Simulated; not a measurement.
Coupled-cluster run, C$_{2}$H$_{6}$FGeN, SMILES `C=N[CH](F)[GeH3]`.

```yaml
crystal:
  periodic: [false, false, false]
  atoms:
    - {symbol: C, position_ang: [-1.822259, -0.154286, 0.675705]}
    - {symbol: N, position_ang: [-0.646427, -0.363132, 1.079381]}
    - {symbol: C, position_ang: [0.336570, -0.792192, 0.154218]}
    - {symbol: F, position_ang: [1.278484, -1.552609, 0.820150]}
    - {symbol: Ge, position_ang: [1.266433, 0.794451, -0.623504]}
    - {symbol: H, position_ang: [-2.564537, 0.213689, 1.381074]}
    - {symbol: H, position_ang: [-2.150228, -0.320409, -0.359023]}
    - {symbol: H, position_ang: [-0.071740, -1.426000, -0.646158]}
    - {symbol: H, position_ang: [1.808900, 1.661319, 0.516855]}
    - {symbol: H, position_ang: [2.403543, 0.306767, -1.532493]}
    - {symbol: H, position_ang: [0.226761, 1.575402, -1.445505]}
basis:
  gaussian: {orbitals: def2-TZVPP}
correlation: {method: ccsd_t}
```

```sh
$ dft run in.yaml --threads 4 --pin off --events-out ev --progress --plain --max-ram 10444MiB
```

Output of the program, abridged:

```
Functional definition: HF
1567 factors; integrals over basis functions are off by at most 8.4e-4 eV
mean field evaluation 1: about -62814.9450 eV, gradient 3.4e1 eV
mean field evaluation 2: about -62815.1952 eV, gradient 3.4e1 eV
mean field evaluation 4: about -62818.1662 eV, gradient 4.5e0 eV
mean field evaluation 8: about -62818.2331 eV, gradient 3.4e-1 eV
mean field -62818.23371945 eV, -2308.5275094616 hartree, gradient 6.5e-6 eV, S^2 0.000000; 0 other end points of the search recorded, 0 dependent functions left out; unrestricted orbitals would lower it
13 core orbitals not correlated: weight in the atoms' cores, before any rotation towards them, 1.000 or more for the frozen orbitals, at most 0.000 for the correlated occupied ones
reference -62818.23371945 eV, -2308.5275094616 hartree; 20, 20 occupied and 223, 223 virtual orbitals, 1567 factors
second order -28.30332034 eV of doubles, -0.00000000 eV of singles
cycle   1  -28.19794969 eV  change    1.1e-1 eV  update   1.2e-1
cycle   2  -29.00568914 eV  change   -8.1e-1 eV  update   3.7e-2
cycle   3  -29.16061538 eV  change   -1.5e-1 eV  update   1.8e-2
cycle   4  -29.14402030 eV  change    1.7e-2 eV  update   4.7e-3
cycle   5  -29.14310793 eV  change    9.1e-4 eV  update   2.2e-3
cycle   6  -29.14448479 eV  change   -1.4e-3 eV  update   6.8e-4
cycle   7  -29.14420679 eV  change    2.8e-4 eV  update   3.2e-4
cycle   8  -29.14406438 eV  change    1.4e-4 eV  update   1.5e-4
cycle   9  -29.14412234 eV  change   -5.8e-5 eV  update   8.1e-5
cycle  10  -29.14412182 eV  change    5.1e-7 eV  update   3.4e-5
perturbative correction -1.14458001 eV, -0.0420625397 hartree
Total energy: -62848.52242128 eV, -2309.6405987236 hartree
```

It took 64 s on 4 threads of an Intel Xeon 6975P-C on a shared host, with 6.7 GiB of host memory at the peak.

Correlation energy per correlated electron: -0.757 eV. T1 diagnostic: 0.0124.
